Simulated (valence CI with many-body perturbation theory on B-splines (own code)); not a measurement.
**No XCVII: electric-dipole lines**

Level of theory: configuration interaction combined with many-body perturbation theory (CI+MBPT): four valence electrons over a frozen Dirac-Fock core [He], radial functions for each j: 11 s, 11 p, 9 d, 7 f, 5 g, 2 h, 1 i, with the one-electron correlation potential Σ1, the two-electron term Σ2, the three-electron term Σ3, Breit, model QED; selected CI, second order for the rest (own B-spline code, finite nucleus).

The last digits are not significant, and no measured levels were compared; by estimate large intervals hold to a few tenths of a per cent, small ones and those within an open d or f shell to about a per cent. Among the levels kept, up to 330 cm⁻¹ of a level comes from second order outside the variational space, and about a tenth of that is noise between levels of different J, which matters for small intervals.

Lines 201 to 250 of 300 in falling wavelength, among levels below 32323 eV, chosen from the strongest by gf and those to the six lowest levels. Wavelengths and rates use the calculated energies. Electric multipoles are in the length gauge, E1 and E2 with the static RPA response of the core. Weak lines are less certain than strong ones. Lines between different terms over intervals too small for the method are left out, as are lines whose strength nearly cancels. The highest levels of a list are the least certain.

Levels are named by their leading jj configuration (3d3/2^4 stands for four electrons in 3d with j = 3/2), which in mixed levels can hold well under half, so a name can repeat and another be missing. Letters in brackets count levels of one name in rising energy.

```
λ vac (nm)                           Upper                   Lower   A (s⁻¹)  log gf  Branch %
   0.06865          (2s^2 2p1/2 3p3/2) J=2  (2s 2p1/2^2 2p3/2) J=1  7.78e+11   -3.56       1.1
   0.06864          (2s^2 2p1/2 3p3/2) J=1  (2s 2p1/2^2 2p3/2) J=1  2.27e+11   -4.32       0.4
   0.06811          (2s^2 2p1/2 3p3/2) J=2  (2s 2p1/2^2 2p3/2) J=2  1.81e+11   -4.20       0.3
   0.06811          (2s^2 2p1/2 3p3/2) J=1  (2s 2p1/2^2 2p3/2) J=2  1.03e+11   -4.67       0.2
   0.06682          (2s^2 2p1/2 4d3/2) J=2      (2s^2 2p3/2^2) J=2  5.03e+10   -4.77       0.0
   0.06678          (2s^2 2p1/2 4d3/2) J=1      (2s^2 2p3/2^2) J=2  3.88e+09   -6.11       0.0
   0.06646          (2s 2p1/2^2 3d3/2) J=1  (2s 2p1/2^2 2p3/2) J=1  7.77e+14   -0.81      79.8
   0.06644          (2s 2p1/2^2 3d3/2) J=2  (2s 2p1/2^2 2p3/2) J=1  6.84e+13   -1.65       6.2
   0.06596          (2s 2p1/2^2 3d3/2) J=1  (2s 2p1/2^2 2p3/2) J=2  1.64e+14   -1.49      16.9
   0.06595          (2s 2p1/2^2 3d3/2) J=2  (2s 2p1/2^2 2p3/2) J=2  9.31e+14   -0.52      84.3
   0.06592          (2s^2 2p1/2 3d3/2) J=2  (2s^2 2p1/2 2p3/2) J=2  8.89e+14   -0.54      87.1
   0.06587          (2s^2 2p1/2 3d3/2) J=2  (2s^2 2p1/2 2p3/2) J=1  9.96e+13   -1.49       9.8
   0.06582          (2s^2 2p1/2 3d3/2) J=1  (2s^2 2p1/2 2p3/2) J=2  1.60e+14   -1.51       1.7
   0.06577          (2s^2 2p1/2 3d3/2) J=1  (2s^2 2p1/2 2p3/2) J=1  8.28e+14   -0.79       8.9
   0.06482          (2s 2p1/2^2 3d5/2) J=2  (2s 2p1/2^2 2p3/2) J=1  5.16e+15    0.21      88.7
   0.06456          (2s 2p1/2^2 3p3/2) J=2  (2s^2 2p1/2 2p3/2) J=2  3.16e+13   -2.01       8.7
   0.06451          (2s 2p1/2^2 3p3/2) J=2  (2s^2 2p1/2 2p3/2) J=1  2.77e+14   -1.06      75.8
   0.06450          (2s 2p1/2^2 3p3/2) J=1  (2s^2 2p1/2 2p3/2) J=2  2.65e+11   -4.30       0.0
   0.06446          (2s 2p1/2^2 3p3/2) J=1  (2s^2 2p1/2 2p3/2) J=1  4.87e+11   -4.04       0.0
   0.06442          (2s 2p1/2^2 3d5/2) J=3  (2s 2p1/2^2 2p3/2) J=2  5.77e+15    0.40     100.0
   0.06434          (2s 2p1/2^2 3d5/2) J=2  (2s 2p1/2^2 2p3/2) J=2  5.27e+14   -0.79       9.1
   0.06433          (2s^2 2p1/2 3d5/2) J=3  (2s^2 2p1/2 2p3/2) J=2  5.78e+15    0.40     100.0
   0.06432          (2s^2 2p1/2 3d5/2) J=2  (2s^2 2p1/2 2p3/2) J=2  5.62e+14   -0.76      10.1
   0.06428          (2s^2 2p1/2 3d5/2) J=2  (2s^2 2p1/2 2p3/2) J=1  4.99e+15    0.19      89.8
   0.05407          (2s^2 2p3/2 3p1/2) J=2  (2s 2p1/2^2 2p3/2) J=1  7.13e+12   -2.81      15.5
   0.05406          (2s^2 2p3/2 3p1/2) J=1  (2s 2p1/2^2 2p3/2) J=1  2.34e+12   -3.51       4.7
   0.05374          (2s^2 2p3/2 3p1/2) J=2  (2s 2p1/2^2 2p3/2) J=2  4.07e+12   -3.06       8.9
   0.05373          (2s^2 2p3/2 3p1/2) J=1  (2s 2p1/2^2 2p3/2) J=2  7.40e+12   -3.02      14.9
   0.05367     (2s 2p1/2 2p3/2 3s) J=2 [a]  (2s 2p1/2^2 2p3/2) J=1  2.93e+12   -3.20       0.4
   0.05356     (2s 2p1/2 2p3/2 3s) J=1 [a]  (2s 2p1/2^2 2p3/2) J=1  4.72e+11   -4.22       0.0
   0.05348     (2s 2p1/2 2p3/2 3s) J=2 [b]  (2s 2p1/2^2 2p3/2) J=1  2.75e+13   -2.23       1.6
   0.05335     (2s 2p1/2 2p3/2 3s) J=2 [a]  (2s 2p1/2^2 2p3/2) J=2  1.27e+14   -1.57      15.8
   0.05326     (2s 2p1/2 2p3/2 3s) J=1 [b]  (2s 2p1/2^2 2p3/2) J=1  1.86e+14   -1.63       8.7
   0.05326         (2s 2p1/2 2p3/2 3s) J=3  (2s 2p1/2^2 2p3/2) J=2  2.39e+14   -1.15      26.4
   0.05325         (2s 2p1/2 2p3/2 3s) J=0  (2s 2p1/2^2 2p3/2) J=1  2.28e+14   -2.01      10.4
   0.05324     (2s 2p1/2 2p3/2 3s) J=1 [a]  (2s 2p1/2^2 2p3/2) J=2  1.97e+14   -1.60      11.3
   0.05323             (2s^2 2p1/2 3s) J=1      (2s^2 2p1/2^2) J=0  2.07e+14   -1.58      13.7
   0.05322     (2s 2p1/2 2p3/2 3s) J=2 [c]  (2s 2p1/2^2 2p3/2) J=1  1.83e+14   -1.41      15.2
   0.05321     (2s 2p1/2 2p3/2 3s) J=1 [c]  (2s 2p1/2^2 2p3/2) J=1  5.12e+13   -2.19       4.7
   0.05315     (2s 2p1/2 2p3/2 3s) J=2 [b]  (2s 2p1/2^2 2p3/2) J=2  1.03e+14   -1.66       6.1
   0.05298             (2s^2 2p3/2 3s) J=2  (2s^2 2p1/2 2p3/2) J=2  1.41e+14   -1.53      15.0
   0.05295             (2s^2 2p3/2 3s) J=2  (2s^2 2p1/2 2p3/2) J=1  1.34e+14   -1.55      14.2
   0.05294             (2s^2 2p3/2 3s) J=1  (2s^2 2p1/2 2p3/2) J=2  2.30e+14   -1.54      12.5
   0.05294     (2s 2p1/2 2p3/2 3s) J=1 [b]  (2s 2p1/2^2 2p3/2) J=2  2.39e+11   -4.52       0.0
   0.05291             (2s^2 2p3/2 3s) J=1  (2s^2 2p1/2 2p3/2) J=1  5.31e+13   -2.17       2.9
   0.05290     (2s 2p1/2 2p3/2 3s) J=2 [c]  (2s 2p1/2^2 2p3/2) J=2  2.82e+11   -4.23       0.0
   0.05289     (2s 2p1/2 2p3/2 3s) J=1 [c]  (2s 2p1/2^2 2p3/2) J=2  1.08e+12   -3.87       0.1
   0.05199          (2s^2 2p1/2 4p1/2) J=1  (2s 2p1/2^2 2p3/2) J=1  2.01e+11   -4.61       0.0
   0.05193          (2s^2 2p1/2 4p1/2) J=0  (2s 2p1/2^2 2p3/2) J=1  8.04e+11   -4.49       0.2
   0.05187  (2s 2p1/2 2p3/2 3p1/2) J=1 [a]  (2s^2 2p1/2 2p3/2) J=2  2.26e+14   -1.56      25.4
```

Timing: the calculation behind this took 3 min (wall time) on one thread of Arm Neoverse V1. The host was shared, so the time is rough.
